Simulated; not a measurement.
Consider the cleavage of the Ge–B bond: `C[BH][GeH3]` + `CCN` → `CC[NH][GeH3]` + `BC`.

Program: an electronic-structure code. Geometries: PBE0-D4/def2-TZVP. ΔE: electronic, gas phase. CCSD(T)/CBS is the MP2 limit (def2-TZVPP, def2-QZVPP) plus CCSD(T) − MP2 in def2-TZVPP, frozen cores. This one scheme is used for every species. Functionals use def2-TZVPP. B3LYP here is the variant with VWN-RPA as its local correlation; programs differ in this. HSE06 is defined as in plane-wave codes. For Ge outer-core shells are correlated without core-valence functions, which leaves a few kJ/mol of doubt a bond. Scalar relativity is left out up to krypton. Each species was taken in one conformer, which may not be the lowest.

```json
{"level": "LDA (SPW92)", "ΔE (kJ/mol)": "9.7", "difference from CCSD(T)/CBS": "14.3"}
{"level": "PBE-D4", "ΔE (kJ/mol)": "7.2", "difference from CCSD(T)/CBS": "11.8"}
{"level": "r2SCAN-D4", "ΔE (kJ/mol)": "0.5", "difference from CCSD(T)/CBS": "5.1"}
{"level": "PBE0-D4", "ΔE (kJ/mol)": "3.6", "difference from CCSD(T)/CBS": "8.2"}
{"level": "B3LYP-D4", "ΔE (kJ/mol)": "-4.9", "difference from CCSD(T)/CBS": "-0.3"}
{"level": "r2SCANh-D4", "ΔE (kJ/mol)": "-0.1", "difference from CCSD(T)/CBS": "4.5"}
{"level": "r2SCAN0-D4", "ΔE (kJ/mol)": "-1.0", "difference from CCSD(T)/CBS": "3.6"}
{"level": "HSE06-D4", "ΔE (kJ/mol)": "3.6", "difference from CCSD(T)/CBS": "8.2"}
{"level": "BHLYP-D4", "ΔE (kJ/mol)": "-9.7", "difference from CCSD(T)/CBS": "-5.1"}
{"level": "CAM-B3LYP-D4", "ΔE (kJ/mol)": "-7.5", "difference from CCSD(T)/CBS": "-2.9"}
{"level": "ωB97X-V", "ΔE (kJ/mol)": "-6.1", "difference from CCSD(T)/CBS": "-1.5"}
{"level": "ωB97M-V", "ΔE (kJ/mol)": "-5.3", "difference from CCSD(T)/CBS": "-0.7"}
{"level": "PBE-QIDH", "ΔE (kJ/mol)": "-4.3", "difference from CCSD(T)/CBS": "0.3"}
{"level": "PBE", "ΔE (kJ/mol)": "9.0", "difference from CCSD(T)/CBS": "13.6"}
{"level": "revPBE", "ΔE (kJ/mol)": "9.3", "difference from CCSD(T)/CBS": "13.9"}
{"level": "BLYP", "ΔE (kJ/mol)": "0.6", "difference from CCSD(T)/CBS": "5.2"}
{"level": "PBE0", "ΔE (kJ/mol)": "5.2", "difference from CCSD(T)/CBS": "9.8"}
{"level": "B3LYP", "ΔE (kJ/mol)": "-2.1", "difference from CCSD(T)/CBS": "2.5"}
{"level": "r2SCANh", "ΔE (kJ/mol)": "0.5", "difference from CCSD(T)/CBS": "5.1"}
{"level": "r2SCAN0", "ΔE (kJ/mol)": "-0.3", "difference from CCSD(T)/CBS": "4.3"}
{"level": "HSE06", "ΔE (kJ/mol)": "5.1", "difference from CCSD(T)/CBS": "9.7"}
{"level": "BHLYP", "ΔE (kJ/mol)": "-8.0", "difference from CCSD(T)/CBS": "-3.4"}
{"level": "CAM-B3LYP", "ΔE (kJ/mol)": "-5.9", "difference from CCSD(T)/CBS": "-1.3"}
{"level": "LC-ωPBE", "ΔE (kJ/mol)": "-0.3", "difference from CCSD(T)/CBS": "4.3"}
{"level": "RPA@PBE/def2-TZVPP", "ΔE (kJ/mol)": "-9.2", "difference from CCSD(T)/CBS": "-4.6"}
{"level": "HF/def2-SVP", "ΔE (kJ/mol)": "-16.5", "difference from CCSD(T)/CBS": "-11.9"}
{"level": "MP2/def2-SVP", "ΔE (kJ/mol)": "-16.7", "difference from CCSD(T)/CBS": "-12.1"}
{"level": "CCSD/def2-SVP", "ΔE (kJ/mol)": "-11.0", "difference from CCSD(T)/CBS": "-6.4"}
{"level": "CCSD(T)/def2-SVP", "ΔE (kJ/mol)": "-11.0", "difference from CCSD(T)/CBS": "-6.4"}
{"level": "HF/def2-TZVPP", "ΔE (kJ/mol)": "-17.6", "difference from CCSD(T)/CBS": "-13.0"}
{"level": "MP2/def2-TZVPP", "ΔE (kJ/mol)": "-13.5", "difference from CCSD(T)/CBS": "-8.9"}
{"level": "SCS-MP2/def2-TZVPP", "ΔE (kJ/mol)": "-15.8", "difference from CCSD(T)/CBS": "-11.2"}
{"level": "CCSD/def2-TZVPP", "ΔE (kJ/mol)": "-7.1", "difference from CCSD(T)/CBS": "-2.5"}
{"level": "CCSD(T)/def2-TZVPP", "ΔE (kJ/mol)": "-6.9", "difference from CCSD(T)/CBS": "-2.3"}
{"level": "HF/def2-QZVPP", "ΔE (kJ/mol)": "-18.7", "difference from CCSD(T)/CBS": "-14.1"}
{"level": "MP2/def2-QZVPP", "ΔE (kJ/mol)": "-12.5", "difference from CCSD(T)/CBS": "-7.9"}
{"level": "SCS-MP2/def2-QZVPP", "ΔE (kJ/mol)": "-15.1", "difference from CCSD(T)/CBS": "-10.5"}
{"level": "HF/CBS(def2)", "ΔE (kJ/mol)": "-18.8", "difference from CCSD(T)/CBS": "-14.2"}
{"level": "MP2/CBS(def2)", "ΔE (kJ/mol)": "-11.1", "difference from CCSD(T)/CBS": "-6.5"}
{"level": "CCSD/CBS(def2)", "ΔE (kJ/mol)": "-4.8", "difference from CCSD(T)/CBS": "-0.2"}
{"level": "CCSD(T)/CBS", "ΔE (kJ/mol)": "-4.6", "difference from CCSD(T)/CBS": "0"}
```

(1) What do rigid-rotor, harmonic-oscillator terms from PBE0-D4/def2-TZVP frequencies (298.15 K, 1 bar) make of the CCSD(T)/CBS value? (Best estimate.)

Largest T1 diagnostic among the species: 0.012.

Answers

(1) The program gave: ΔZPE = -6.2 kJ/mol, ΔH = -10.8 kJ/mol, ΔS = -10 J/(mol·K), ΔG = -7.8 kJ/mol.

In def2-TZVPP, CCSD(T) changes the Hartree–Fock value by +10.7 kJ/mol (the triples alone add +0.2 kJ/mol) and MP2 changes it by +4.1 kJ/mol. From BLYP to BHLYP (50 % exact exchange), in def2-TZVPP and without D4, ΔE moves by −8.6 kJ/mol. At CCSD(T), def2-SVP lies −6.4 kJ/mol from the extrapolated value and def2-TZVPP −2.3 kJ/mol.

CCSD(T)/CBS has its own doubt, a few kJ/mol and more with outer-core shells, so smaller differences from it don't rank the levels.

Wall-clock times of runs on species here (7 to 13 atoms): CCSD(T)/def2-SVP single point (4 runs), 0.81 to 6 s each on 2 threads, plus one NVIDIA H100 GPU for one of the runs; LC-wPBE/def2-TZVPP single point (2 runs), 1.5 to 4 s each on 2 threads; B3LYP-D4/def2-TZVPP single point (4 runs), 1.6 to 8 s each on 2 threads; CCSD(T)/def2-QZVPP single point, 6.5 s on one NVIDIA H100 GPU, with 2 threads; MP2/def2-QZVPP single point (3 runs), 6.5 to 28 s each on 2 threads, plus one NVIDIA H100 GPU for one of the runs; PBE0-D4/def2-TZVP vibrational analysis (4 runs), 38 s to 2.3 min each on 2 threads, plus one NVIDIA H100 GPU for one of the runs. The processor was AMD EPYC 7R13 (where recorded). Some hosts and some GPUs were shared, and the program was a development build.
